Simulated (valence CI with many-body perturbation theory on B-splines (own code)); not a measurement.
# E1 line list for Cn LXXXI

Method: configuration interaction combined with many-body perturbation theory (CI+MBPT): four valence electrons over a frozen Dirac-Fock core [Ar] 3d10, a basis of 11 s, 11 p, 9 d, 7 f, 5 g, 2 h, 1 i functions for each j, with the one-electron correlation potential Σ1, the two-electron term Σ2, the three-electron term Σ3, Breit, model QED; selected CI, second order for the rest (own B-spline code, finite nucleus).

The last digits are not significant, and no measured levels were compared; by estimate large intervals hold to a few tenths of a per cent, small ones and those within an open d or f shell to about a per cent. The start configuration was taken from a lighter ion of the sequence.

Lines 101 to 150 of 264 in falling wavelength, among levels below 198.14 Ry, chosen from the strongest by gf and those to the six lowest levels. Wavelengths and rates use the calculated energies. Electric multipoles are in the length gauge, E1 and E2 with the static RPA response of the core. Weak lines are less certain than strong ones. Lines between different terms over intervals too small for the method are left out, as are lines whose strength nearly cancels. The highest levels of a list are the least certain.

Levels are named by their leading jj configuration (3d3/2^4 stands for four electrons in 3d with j = 3/2), which in mixed levels can hold well under half, so a name can repeat and another be missing. Letters in brackets count levels of one name in rising energy.

```
λ vac (nm)                           Upper                       Lower   A (s⁻¹)  S (a.u.) with core polarisation  S without
     2.558  (4s 4p1/2 4p3/2 4d5/2) J=3 [d]  (4s 4p1/2 4p3/2^2) J=2 [b]  3.41e+12                         1.97e-01   2.05e-01
     2.551  (4s 4p1/2 4p3/2 4d5/2) J=1 [b]      (4s 4p1/2 4p3/2^2) J=0  1.34e+12                         3.29e-02   3.41e-02
     2.545  (4s 4p1/2 4p3/2 4d5/2) J=3 [a]  (4s 4p1/2 4p3/2^2) J=2 [a]  2.58e+12                         1.47e-01   1.53e-01
     2.542  (4s 4p1/2 4p3/2 4d5/2) J=2 [d]  (4s 4p1/2 4p3/2^2) J=2 [b]  3.95e+11                         1.60e-02   1.66e-02
     2.538  (4s 4p1/2 4p3/2 4d5/2) J=2 [d]  (4s 4p1/2 4p3/2^2) J=1 [a]  1.11e+12                         4.48e-02   4.65e-02
     2.529          (4s 4p1/2^2 4f5/2) J=2      (4s 4p1/2^2 4d3/2) J=2  2.12e+11                         8.45e-03   8.77e-03
     2.517          (4s^2 4p3/2 4d5/2) J=3          (4s^2 4p3/2^2) J=2  4.23e+12                         2.33e-01   2.42e-01
     2.517  (4s 4p1/2 4p3/2 4d5/2) J=4 [c]      (4s 4p1/2 4p3/2^2) J=3  2.28e+12                         1.62e-01   1.68e-01
     2.512          (4s 4p1/2^2 4f5/2) J=3      (4s 4p1/2^2 4d3/2) J=2  1.51e+12                         8.30e-02   8.61e-02
     2.507  (4s 4p1/2 4p3/2 4d5/2) J=3 [b]  (4s 4p1/2 4p3/2^2) J=2 [a]  5.84e+11                         3.18e-02   3.30e-02
     2.501          (4s 4p1/2^2 4d5/2) J=2      (4s 4p1/2^2 4p3/2) J=2  2.88e+11                         1.11e-02   1.15e-02
     2.495  (4s 4p1/2 4p3/2 4d5/2) J=1 [a]  (4s 4p1/2 4p3/2^2) J=2 [a]  2.96e+11                         6.81e-03   7.08e-03
     2.494          (4s^2 4p1/2 4f5/2) J=3      (4s^2 4p1/2 4d3/2) J=2  1.58e+12                         8.46e-02   8.78e-02
     2.490          (4s 4p1/2^2 4f5/2) J=2      (4s 4p1/2^2 4d3/2) J=1  1.58e+12                         6.01e-02   6.24e-02
     2.484          (4s^2 4p3/2 4d5/2) J=1          (4s^2 4p3/2^2) J=2  2.72e+11                         6.17e-03   6.41e-03
     2.449  (4s 4p1/2 4p3/2 4d5/2) J=3 [c]  (4s 4p1/2 4p3/2^2) J=2 [a]  7.78e+11                         3.94e-02   4.10e-02
     2.433          (4s^2 4p1/2 4f5/2) J=2      (4s^2 4p1/2 4d3/2) J=2  2.18e+11                         7.74e-03   8.04e-03
     2.433  (4s 4p1/2 4p3/2 4d5/2) J=3 [d]      (4s 4p1/2 4p3/2^2) J=3  2.00e+11                         9.93e-03   1.03e-02
     2.176          (4s^2 4p1/2 4f5/2) J=2      (4s 4p1/2^2 4p3/2) J=1  8.51e+10                         2.17e-03   2.25e-03
     2.132          (4s^2 4p1/2 4f5/2) J=3      (4s 4p1/2^2 4p3/2) J=2  7.64e+08                         2.56e-05   2.66e-05
     1.925          (4s^2 4p1/2 4f7/2) J=3      (4s 4p1/2^2 4p3/2) J=2  2.53e+09                         6.24e-05   6.47e-05
     1.861              (4s^2 4p3/2^2) J=2      (4s^2 4p1/2 4d3/2) J=2  2.85e+09                         4.53e-05   4.74e-05
     1.707              (4s^2 4p3/2^2) J=2      (4s 4p1/2^2 4p3/2) J=1  1.38e+10                         1.70e-04   1.77e-04
     1.670              (4s^2 4p3/2^2) J=0      (4s 4p1/2^2 4p3/2) J=1  1.07e+10                         2.46e-05   2.56e-05
     1.652              (4s^2 4p3/2^2) J=2      (4s 4p1/2^2 4p3/2) J=2  4.72e+09                         5.25e-05   5.46e-05
     1.242          (4s 4p1/2^2 4f5/2) J=2      (4s^2 4p1/2 4p3/2) J=2  2.32e+10                         1.10e-04   1.15e-04
     1.238          (4s 4p1/2^2 4f5/2) J=3      (4s^2 4p1/2 4p3/2) J=2  4.15e+09                         2.72e-05   2.83e-05
     1.233          (4s 4p1/2^2 4f5/2) J=2      (4s^2 4p1/2 4p3/2) J=1  3.94e+09                         1.83e-05   1.91e-05
     1.164          (4s 4p1/2^2 4f7/2) J=3      (4s^2 4p1/2 4p3/2) J=2  1.62e+09                         8.86e-06   9.20e-06
     1.123           (4p1/2^2 4p3/2^2) J=2      (4s^2 4p1/2 4d3/2) J=2  1.57e+09                         5.49e-06   5.69e-06
     1.087      (4s 4p1/2 4p3/2^2) J=2 [a]      (4s^2 4p1/2 4p3/2) J=2  5.63e+10                         1.79e-04   1.87e-04
     1.086  (4s 4p1/2 4p3/2 4d5/2) J=2 [a]      (4s^2 4p1/2 4d5/2) J=2  4.24e+12                         1.34e-02   1.40e-02
     1.085  (4s 4p1/2 4p3/2 4d3/2) J=1 [a]      (4s^2 4p1/2 4d3/2) J=2  3.49e+11                         6.59e-04   6.88e-04
     1.084  (4s 4p1/2 4p3/2 4d3/2) J=2 [a]      (4s^2 4p1/2 4d3/2) J=2  1.22e+12                         3.84e-03   4.01e-03
     1.080      (4s 4p1/2 4p3/2^2) J=2 [a]      (4s^2 4p1/2 4p3/2) J=1  7.36e+12                         2.29e-02   2.39e-02
     1.079  (4s 4p1/2 4p3/2 4d3/2) J=3 [a]      (4s^2 4p1/2 4d3/2) J=2  6.72e+11                         2.91e-03   3.04e-03
     1.072  (4s 4p1/2 4p3/2 4d5/2) J=3 [b]      (4s^2 4p1/2 4d5/2) J=3  4.80e+12                         2.05e-02   2.13e-02
     1.071          (4s 4p1/2 4p3/2^2) J=3      (4s^2 4p1/2 4p3/2) J=2  6.23e+12                         2.64e-02   2.75e-02
     1.068  (4s 4p1/2 4p3/2 4d5/2) J=4 [b]      (4s^2 4p1/2 4d5/2) J=3  4.74e+12                         2.57e-02   2.68e-02
     1.066  (4s 4p1/2 4p3/2 4d5/2) J=2 [b]      (4s^2 4p1/2 4d5/2) J=3  4.73e+12                         1.41e-02   1.48e-02
     1.065           (4p1/2^2 4p3/2^2) J=2      (4s 4p1/2^2 4p3/2) J=1  1.44e+13                         4.29e-02   4.48e-02
     1.062  (4s 4p1/2 4p3/2 4d5/2) J=3 [c]      (4s^2 4p1/2 4d5/2) J=3  8.48e+11                         3.51e-03   3.67e-03
     1.060       (4p1/2^2 4p3/2 4d3/2) J=2      (4s 4p1/2^2 4d3/2) J=2  4.94e+12                         1.45e-02   1.51e-02
     1.059  (4s 4p1/2 4p3/2 4d5/2) J=3 [c]      (4s^2 4p1/2 4d5/2) J=2  2.83e+13                         1.16e-01   1.21e-01
     1.058  (4s 4p1/2 4p3/2 4d5/2) J=4 [c]      (4s^2 4p1/2 4d5/2) J=3  1.59e+13                         8.37e-02   8.73e-02
     1.057          (4s 4p1/2 4p3/2^2) J=0      (4s^2 4p1/2 4p3/2) J=1  1.42e+13                         8.25e-03   8.60e-03
     1.054  (4s 4p1/2 4p3/2 4d5/2) J=1 [b]      (4s^2 4p1/2 4d5/2) J=2  1.14e+13                         1.98e-02   2.06e-02
     1.054  (4s 4p1/2 4p3/2 4d3/2) J=1 [d]      (4s^2 4p1/2 4d3/2) J=1  1.78e+13                         3.09e-02   3.22e-02
     1.053       (4p1/2^2 4p3/2 4d3/2) J=2      (4s 4p1/2^2 4d3/2) J=1  6.07e+12                         1.75e-02   1.82e-02
     1.053  (4s 4p1/2 4p3/2 4d3/2) J=2 [b]      (4s^2 4p1/2 4d3/2) J=2  1.86e+13                         5.34e-02   5.57e-02
```

Cost: the run behind this took 3.8 min of wall time on one thread of Arm Neoverse V1. The host was shared with other jobs.
